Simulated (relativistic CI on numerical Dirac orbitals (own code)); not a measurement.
**Energy levels of Pm3+**

Calculated at this level of theory: Dirac-Coulomb-Breit CI, separate exchange-only KLI orbitals for each configuration, model QED, valence Slater integrals scaled by 0.85, P86 correlation estimate, and configurations built on the next ion tied to the tabulated ionisation energy (semi-empirical) (own radial code, finite nucleus).

Configurations in the expansion (outside the closed core [Kr] 4d10 5s2): 4f4.5p6, 4f3.5p6.5d, 4f3.5p6.6s, 4f3.5p6.6p, 4f3.5p6.6d, 4f3.5p6.7s, 4f3.5p6.5f, 4f3.5p6.6f, 4f2.5p6.5d2, 4f5.5p5, 4f3.5p6.7p, 4f2.5p6.5d.6s, 4f2.5p6.5f2, 4f4.5p5.6s, 4f3.5p6.7d, 4f2.5p6.5d.5f, 4f3.5p6.5g, 4f2.5p6.6s2, 4f3.5p6.7f, 4f2.5p6.6s.6p, 4f2.5p6.6p2. Levels of other configurations are missing.

The lowest level is 4f4.5p6 5I_4, with 96 % of that term; Hund's rules for 4f4.5p6 give 5I with J = 4, in agreement.

| No. | Configuration | Term | J | E (cm⁻¹) | % | Lifetime (s) | jj configuration (%) |
| --- | --- | --- | --- | --- | --- | --- | --- |
| 1 | 4f4.5p6 | 5I | 4 | 0.0 | 96 |  | 4f5/2^3 4f7/2 (39) |
| 2 | 4f4.5p6 | 5I | 5 | 1395.5 | 98 | 6.05e+00 | 4f5/2^3 4f7/2 (61) |
| 3 | 4f4.5p6 | 5I | 6 | 2924.5 | 98 | 3.65e+00 | 4f5/2^2 4f7/2^2 (71) |
| 4 | 4f4.5p6 | 5I | 7 | 4541.8 | 97 | 3.54e+00 | 4f5/2 4f7/2^3 (49) |
| 5 | 4f4.5p6 | 5I | 8 | 6213.7 | 95 | 5.38e+00 | 4f5/2 4f7/2^3 (45) |
| 6 | 4f4.5p6 | 5F | 1 | 13718.8 | 94 |  | 4f5/2^3 4f7/2 (68) |
| 7 | 4f4.5p6 | 5F | 2 | 14154.4 | 93 | 1.98e+02 | 4f5/2^2 4f7/2^2 (54) |
| 8 | 4f4.5p6 | 5F | 3 | 14962.4 | 94 | 2.82e+01 | 4f5/2^3 4f7/2 (48) |
| 9 | 4f4.5p6 | 5S | 2 | 15428.3 | 93 | 2.50e+02 | 4f5/2^2 4f7/2^2 (48) |
| 10 | 4f4.5p6 | 5F | 4 | 15857.3 | 89 | 5.76e+00 | 4f5/2^2 4f7/2^2 (47) |
| 11 | 4f4.5p6 | 3K | 6 | 16630.9 | 97 | 4.94e-01 | 4f5/2^2 4f7/2^2 (49) |
| 12 | 4f4.5p6 | 5F | 5 | 17122.9 | 91 | 8.00e+00 | 4f5/2^2 4f7/2^2 (44) |
| 13 | 4f4.5p6 | 3K | 7 | 17923.4 | 85 | 3.17e-01 | 4f5/2^3 4f7/2 (46) |
| 14 | 4f4.5p6 | 3H | 4 | 18810.9 | 59 | 1.99e-01 | 4f5/2^4 (48) |
| 15 | 4f4.5p6 | 3K | 8 | 19446.5 | 75 | 2.75e-01 | 4f5/2^3 4f7/2 (42) |
| 16 | 4f4.5p6 | 5G | 2 | 19977.7 | 92 | 7.00e+00 | 4f5/2^3 4f7/2 (41) |
| 17 | 4f4.5p6 | 5G | 3 | 20106.6 | 61 | 2.99e+00 | 4f5/2^3 4f7/2 (85) |
| 18 | 4f4.5p6 | 3H | 5 | 21083.7 | 62 | 2.51e-01 | 4f5/2^2 4f7/2^2 (39) |
| 19 | 4f4.5p6 | 5G | 4 | 21975.1 | 73 | 4.98e-01 | 4f5/2^2 4f7/2^2 (71) |
| 20 | 4f4.5p6 | 3G | 3 | 22707.9 | 62 | 8.99e-01 | 4f5/2^2 4f7/2^2 (68) |
| 21 | 4f4.5p6 | 3L | 7 | 23507.7 | 86 | 5.14e-01 | 4f5/2^2 4f7/2^2 (49) |
| 22 | 4f4.5p6 | 5G | 5 | 23682.0 | 74 | 6.00e-01 | 4f5/2 4f7/2^3 (49) |
| 23 | 4f4.5p6 | 3D | 2 | 23776.2 | 59 | 3.65e-01 | 4f5/2^2 4f7/2^2 (32) |
| 24 | 4f4.5p6 | 3H | 6 | 23890.1 | 63 | 3.97e-01 | 4f5/2 4f7/2^3 (56) |
| 25 | 4f4.5p6 | 3L | 8 | 24657.8 | 73 | 1.05e+00 | 4f5/2^2 4f7/2^2 (60) |
| 26 | 4f4.5p6 | 3D | 1 | 24747.3 | 49 |  | 4f5/2^2 4f7/2^2 (62) |
| 27 | 4f4.5p6 | 3G | 4 | 25332.7 | 62 |  | 4f5/2 4f7/2^3 (75) |
| 28 | 4f4.5p6 | 5G | 6 | 25455.6 | 63 |  | 4f5/2 4f7/2^3 (45) |
| 29 | 4f4.5p6 | 3L | 9 | 25704.6 | 81 |  | 4f5/2^2 4f7/2^2 (65) |
| 30 | 4f4.5p6 | 3M | 8 | 26025.3 | 49 |  | 4f5/2^2 4f7/2^2 (60) |
| 31 | 4f4.5p6 | 3P | 0 | 26315.0 | 99 |  | 4f5/2^2 4f7/2^2 (88) |
| 32 | 4f4.5p6 | 3D | 3 | 26393.4 | 87 |  | 4f5/2^2 4f7/2^2 (58) |
| 33 | 4f4.5p6 | 1D | 2 | 27061.6 | 40 |  | 4f5/2^3 4f7/2 (48) |
| 34 | 4f4.5p6 | 3G | 5 | 27665.3 | 74 |  | 4f7/2^4 (51) |
| 35 | 4f4.5p6 | 3F | 4 | 28233.2 | 74 |  | 4f5/2^2 4f7/2^2 (69) |
| 36 | 4f4.5p6 | 3P | 1 | 28396.9 | 52 |  | 4f5/2 4f7/2^3 (84) |
| 37 | 4f4.5p6 | 3M | 9 | 29571.2 | 82 |  | 4f5/2 4f7/2^3 (65) |
| 38 | 4f4.5p6 | 3F | 2 | 29575.8 | 53 |  | 4f5/2 4f7/2^3 (56) |
| 39 | 4f4.5p6 | 3I | 5 | 29697.2 | 91 |  | 4f5/2^2 4f7/2^2 (42) |
| 40 | 4f4.5p6 | 3F | 3 | 30233.2 | 87 |  | 4f5/2 4f7/2^3 (65) |
| 41 | 4f4.5p6 | 3M | 10 | 30316.9 | 98 |  | 4f5/2 4f7/2^3 (61) |
| 42 | 4f4.5p6 | 1L | 8 | 30579.3 | 51 |  | 4f5/2 4f7/2^3 (50) |
| 43 | 4f4.5p6 | 3I | 6 | 30729.8 | 93 |  | 4f5/2^2 4f7/2^2 (52) |
| 44 | 4f4.5p6 | 3I | 7 | 31189.8 | 94 |  | 4f5/2^2 4f7/2^2 (47) |
| 45 | 4f4.5p6 | 3F | 2 | 31448.1 | 84 |  | 4f5/2^2 4f7/2^2 (57) |
| 46 | 4f4.5p6 | 5D | 0 | 33676.7 | 96 |  | 4f5/2^2 4f7/2^2 (62) |
| 47 | 4f4.5p6 | 1G | 4 | 33912.8 | 78 |  | 4f5/2 4f7/2^3 (65) |
| 48 | 4f4.5p6 | 1D | 2 | 33981.5 | 52 |  | 4f7/2^4 (70) |
| 49 | 4f4.5p6 | 5D | 1 | 34096.2 | 97 |  | 4f5/2^3 4f7/2 (58) |
| 50 | 4f4.5p6 | 3F | 3 | 34452.9 | 89 |  | 4f5/2 4f7/2^3 (55) |
| 51 | 4f4.5p6 | 5D | 2 | 34799.4 | 95 |  | 4f5/2^2 4f7/2^2 (65) |
| 52 | 4f4.5p6 | 5D | 3 | 35650.2 | 90 |  | 4f5/2^2 4f7/2^2 (51) |
| 53 | 4f4.5p6 | 5D | 4 | 36114.1 | 78 |  | 4f5/2^2 4f7/2^2 (33) |
| 54 | 4f4.5p6 | 1I | 6 | 37154.9 | 71 |  | 4f5/2^2 4f7/2^2 (57) |
| 55 | 4f4.5p6 | 3F | 4 | 37910.5 | 87 |  | 4f5/2 4f7/2^3 (38) |
| 56 | 4f4.5p6 | 1H | 5 | 38470.2 | 80 |  | 4f5/2^2 4f7/2^2 (46) |
| 57 | 4f4.5p6 | 3H | 4 | 38896.2 | 81 |  | 4f5/2^2 4f7/2^2 (45) |
| 58 | 4f4.5p6 | 1K | 7 | 39432.2 | 93 |  | 4f5/2 4f7/2^3 (58) |
| 59 | 4f4.5p6 | 3H | 5 | 39538.8 | 83 |  | 4f5/2^2 4f7/2^2 (57) |
| 60 | 4f4.5p6 | 1D | 2 | 40370.0 | 87 |  | 4f5/2 4f7/2^3 (55) |
| 61 | 4f4.5p6 | 3H | 6 | 40818.4 | 73 |  | 4f5/2 4f7/2^3 (65) |
| 62 | 4f4.5p6 | 3G | 4 | 43334.0 | 59 |  | 4f5/2^2 4f7/2^2 (36) |
| 63 | 4f4.5p6 | 3G | 3 | 43477.1 | 84 |  | 4f5/2^2 4f7/2^2 (67) |
| 64 | 4f4.5p6 | 3G | 5 | 44487.2 | 83 |  | 4f5/2 4f7/2^3 (50) |
| 65 | 4f4.5p6 | 1N | 10 | 45402.4 | 98 |  | 4f5/2^2 4f7/2^2 (61) |
| 66 | 4f4.5p6 | 3F | 4 | 45613.0 | 42 |  | 4f5/2^2 4f7/2^2 (60) |
| 67 | 4f4.5p6 | 3F | 2 | 46427.9 | 97 |  | 4f5/2^2 4f7/2^2 (43) |
| 68 | 4f4.5p6 | 3F | 3 | 46820.4 | 83 |  | 4f5/2 4f7/2^3 (64) |
| 69 | 4f4.5p6 | 3K | 6 | 46951.7 | 89 |  | 4f5/2^3 4f7/2 (45) |
| 70 | 4f4.5p6 | 3H | 4 | 47662.7 | 81 |  | 4f5/2^2 4f7/2^2 (54) |

Energies count from the lowest computed level; lifetimes are radiative, by E1, M1, E2 decay to levels of this space only; some are left blank where a channel outside the calculation adds to the decay or the decay crosses a small, uncertain gap. Filled j subshells are mostly left out of the jj labels.

The mean weight of the leading LS term, summed over parents, in these 70 levels is 80 %, and that of the leading jj configuration (from the same eigenvectors) 55 %, so LS coupling describes them better.

Configurations that consist of the next ion and one excited electron were tied to the tabulated ionisation energy; Rydberg ones are usually within 1,000 to 3,000 cm⁻¹ and the lowest ones within about 6,000 (9,000 in d shells), while levels on excited terms of the next ion carry the error of that term, and the other configurations can be misplaced by 10,000 cm⁻¹ or more. Rates follow the energies as ν³ (E1, M1) or ν⁵ (E2), so rates, branching and lifetimes can be off by large factors. The fine structure of a lone outer electron comes out too small, for d and f at times inverted, and misplaced configurations move strength between like terms.

Landé's interval rule says that E(J) − E(J−1) = AJ with one A. For the ground term the intervals give A = 279.1, 254.8, 231.0, 209.0 cm⁻¹ for J = 5, 6, 7, 8; the multiplet is regular.

LS names give the leading component of a level, which can be under half, so a name can repeat, a term be missing and a line seem to break the LS rules.

Cost: the calculation behind this took 26 s of wall time on one thread (processor not recorded).
